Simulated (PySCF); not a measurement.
# Spin states and ions at one geometry of Tl(CCH)3

PySCF 2.14.0, RKS BP86, Tl def2-SVP with ECP60, C def2-SVP, H def2-SVP; non-relativistic Hamiltonian with scalar-relativistic core potentials where named; density fitting; no spin-orbit coupling; singlets restricted, open shells unrestricted. The geometry is relaxed for charge 0, singlet, vacuum:

```xyz
10

Tl    0.0000    0.0000    0.0000
C     2.1339    0.0000    0.0000
C     3.3641    0.0000    0.0000
H     4.4477    0.0000    0.0000
C    -1.0669    1.8480    0.0000
C    -1.6821    2.9134    0.0000
H    -2.2238    3.8518    0.0000
C    -1.0670   -1.8480    0.0000
C    -1.6821   -2.9134    0.0000
H    -2.2239   -3.8518    0.0000
```

Energies count from the relaxed state; an electron taken off or put on is at rest in vacuum. Charges and spins are Mulliken's.

Problem. Order these states by energy, lowest first.
A. charge -1, doublet, vacuum
B. charge +1, doublet, vacuum
C. charge 0, triplet, vacuum
D. charge 0, singlet, vacuum

Solution. A (-0.78 eV), D (0.00 eV), C (4.01 eV), B (9.32 eV).

Problem. How do charge and spin on the first atom follow?

Solution. 
```json
{"state": "charge 0, singlet, vacuum", "spin squared": "0.00", "charge on Tl1 (e)": "0.29", "spin on Tl1 (e)": "0.00", "dipole about the centre of mass (D)": "0.00"}
{"state": "charge 0, triplet, vacuum", "spin squared": "2.00", "charge on Tl1 (e)": "0.00", "spin on Tl1 (e)": "0.63", "dipole about the centre of mass (D)": "0.43"}
{"state": "charge +1, doublet, vacuum", "spin squared": "0.75", "charge on Tl1 (e)": "0.47", "spin on Tl1 (e)": "-0.02", "dipole about the centre of mass (D)": "0.02"}
{"state": "charge -1, doublet, vacuum", "spin squared": "0.75", "charge on Tl1 (e)": "-0.25", "spin on Tl1 (e)": "0.74", "dipole about the centre of mass (D)": "0.00"}
```

With an electron taken off (doublet) the charges change, summed by element, by Tl +0.18 e, C +0.60 e, H +0.22 e. The vertical ionisation energy is 9.32 eV, against −ε(HOMO) = 6.91 eV of the relaxed state. The level lies 2.4 eV too high, as is usual for semilocal functionals and global hybrids, which keep a self-interaction error.

With an electron put on (doublet) the charges change, summed by element, by Tl -0.54 e, C -0.25 e, H -0.22 e. The vertical electron affinity is 0.78 eV, against −ε(LUMO) = 2.97 eV of the relaxed state. The basis has no diffuse functions, which an added electron needs. The added electron's level lies above zero.

Open shells may have lower solutions than those found. Hard to converge, so the more doubtful: charge 0, triplet, vacuum; charge +1, doublet, vacuum.

Time and hardware: 5 timed runs behind this (inputs of 10 atoms) took 6 to 80 s of wall time each (median 30 s), on 2 threads of AMD EPYC 9B14 (Zen 4). The hosts were shared with other jobs.
